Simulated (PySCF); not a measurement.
# UHF on Hs⁷⁴⁺ (hassium, charge +74)

Configuration: [Ar] 3d10 4s2 4p4, high-spin 3P determinant. All numbers are calculated (PySCF 2.14, the non-relativistic Hamiltonian (point nucleus), in an even-tempered Gaussian basis (17 s from 14 bohr⁻², ratio 2.5; 11 p from 18 bohr⁻², ratio 2.5; 7 d from 31 bohr⁻², ratio 2.5; 4 f from 85 bohr⁻², ratio 2.7; 4 g from 130 bohr⁻², ratio 2.7)).

```json
{
 "Total energy": "-32409.442971 hartree",
 "One-electron energy": "-36863.6368 hartree",
 "Hartree (Coulomb) energy": "4813.3078 hartree",
 "Exchange energy": "-359.1140 hartree",
 "Kinetic energy": "32385.51215 hartree",
 "⟨S²⟩": "2.0014",
 "⟨L²⟩": "2.004",
 "Sum of ⟨r⟩": "4.245 bohr",
 "Sum of ⟨r²⟩": "0.8224 bohr²",
 "Traceless quadrupole moment −½Σ⟨3z² − r²⟩ along its main axis": "-0.0316 e·bohr²",
 "Density at the nucleus (Gaussians lack the cusp)": "905000 bohr⁻³",
 "Spin density at the nucleus": "8.57 bohr⁻³"
}
```

```
shell  electrons  mean orbital energy (hartree)  spread (hartree)  rms radius, mean of both spins (bohr)
 1s α          1                    -5363.95149                 0                                 0.0162
 1s β          1                    -5363.68873                 0                                 0.0162
 2s α          1                    -1117.00709                 0                                 0.0628
 2s β          1                    -1116.85666                 0                                 0.0628
 2p α          3                    -1091.24617           0.17586                                 0.0537
 2p β          3                    -1090.99234           0.08385                                 0.0537
 3s α          1                     -422.28561                 0                                  0.149
 3s β          1                     -422.04139                 0                                  0.149
 3p α          3                     -410.00004           0.32967                                  0.142
 3p β          3                     -409.63473           0.06468                                  0.142
 3d α          5                     -387.74495           0.28534                                  0.122
 3d β          5                     -387.56784           0.15101                                  0.122
 4s α          1                     -215.46182                 0                                  0.290
 4s β          1                     -213.99903                 0                                  0.290
 4p α          3                     -209.61142           0.45054                                  0.280
 4p β          1                     -208.93927                 0                                  0.280
```

A non-relativistic calculation at this Z misses sizeable relativistic shifts. Spin-orbit coupling is strong in this species (close to jj coupling), so the high-spin LS determinant is a model state, not a physical level.

Spin-orbit constants ζ (cm⁻¹) from the X2C one-electron operator on these orbitals (non-relativistic here): bare nucleus, nucleus screened by l(l+1)(2l+1)/3 electrons, and screened by the Breit-Pauli mean field of the electrons.

| shell | bare | screened nucleus | mean field |
| --- | --- | --- | --- |
| 2p | 20910000 | 20530000 | 20320000 |
| 3p | 4843000 | 4754000 | 4700000 |
| 3d | 1199000 | 1088000 | 1075000 |
| 4p | 1665000 | 1634000 | 1615000 |

To first order the Landé constant is A = -807700 cm⁻¹, so the lowest level has J = 2 and lies 100 eV below the centre of the term. This holds in LS coupling only, and this species is close to jj coupling.
